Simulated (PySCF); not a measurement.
Job file and geometry (Å, from GFN2-xTB) of an NMR shielding run on `CBCB(F)Br`, C2H6B2BrF, PySCF 2.14.0, density-fitted response routines, GIAO PBE0/pcSseg-1 NMR shielding, non-relativistic, gas phase; density fitting, a coarse starting grid and PySCF grid level 2 are the driver's defaults:

```
$ OMP_NUM_THREADS=1 python probes_run.py task.json out

{"job": {"kind": "nmr", "xc": "PBE0", "basis": "pcSseg-1"}, "charge": 0, "multiplicity": 1}
C     -1.590230     0.166716    -0.662486
B     -0.657322    -0.422666     0.448301
C      0.677254     0.327486     0.876528
B      1.825598    -0.226048    -0.034972
F      2.578402    -1.239944     0.343041
Br     2.171766     0.436917    -1.761738
H     -2.594301     0.323892    -0.268376
H     -1.714296    -0.548079    -1.476600
H     -1.253840     1.105598    -1.095371
H     -0.912371    -1.452402     0.946846
H      0.907849     0.124907     1.922732
H      0.562691     1.402938     0.736066
```

**Question.** Write the output of this run.

**Answer.** 
```
coarse grid: 48184 points
cycle   1  E = -2802.6891351997  dE = -6.921e-01  |g| = 8.856e-01  |ddm| = 3.072e+00
cycle   2  E = -2802.6559832557  dE =  3.315e-02  |g| = 8.362e-01  |ddm| = 8.631e-01
cycle   3  E = -2802.7599347618  dE = -1.040e-01  |g| = 2.149e-01  |ddm| = 5.961e-01
cycle   4  E = -2802.7661573255  dE = -6.223e-03  |g| = 5.339e-02  |ddm| = 1.364e-01
cycle   5  E = -2802.7666721518  dE = -5.148e-04  |g| = 9.092e-03  |ddm| = 4.096e-02
cycle   6  E = -2802.7666909809  dE = -1.883e-05  |g| = 1.186e-03  |ddm| = 8.289e-03
cycle   7  E = -2802.7666912305  dE = -2.496e-07  |g| = 5.483e-04  |ddm| = 1.562e-03
final grid: 101744 points
cycle   8  E = -2802.7667338832  dE = -2.628e-09  |g| = 6.725e-04  |ddm| = 1.667e-03
cycle   9  E = -2802.7667338151  dE =  6.802e-08  |g| = 8.357e-04  |ddm| = 1.399e-03
cycle  10  E = -2802.7667340088  dE = -1.937e-07  |g| = 6.746e-05  |ddm| = 8.075e-04
cycle  11  E = -2802.7667340095  dE = -6.858e-10  |g| = 3.545e-06  |ddm| = 5.646e-05
converged SCF energy = -2802.7667340095

GIAO shielding tensors (ppm)
atom      isotropic    diamagn.    paramagn.     s11        s22        s33       span
  0 C      167.756     252.631     -84.875    142.915    179.461    180.890     37.976
  1 B       11.652     191.409    -179.757    -63.856    -24.060    122.872    186.728
  2 C      140.927     258.204    -117.276     82.661    153.212    186.909    104.247
  3 B       51.505     191.200    -139.695      7.857     70.913     75.745     67.888
  4 F      162.185     464.674    -302.489      2.778    100.648    383.129    380.351
  5 Br    2248.482    3125.360    -876.877   1642.953   2408.321   2694.173   1051.221
  6 H       30.497      29.171       1.327     26.365     28.277     36.850     10.484
  7 H       30.538      30.108       0.430     26.703     29.322     35.590      8.887
  8 H       30.113      32.119      -2.006     26.742     30.457     33.139      6.397
  9 H       23.887      30.286      -6.399     18.170     26.153     27.339      9.169
 10 H       28.973      30.645      -1.672     26.046     26.877     33.997      7.950
 11 H       28.991      32.498      -3.507     26.775     27.762     32.435      5.660
```

Relativistic effects, spin–orbit coupling among them, are left out; they matter for Br and for the light atoms bonded to it.

Size and cost of the density-fitted run: 156 basis functions, 20 s wall time on 1 thread of an Arm Neoverse V1, shared host; peak memory 0.68 GiB.
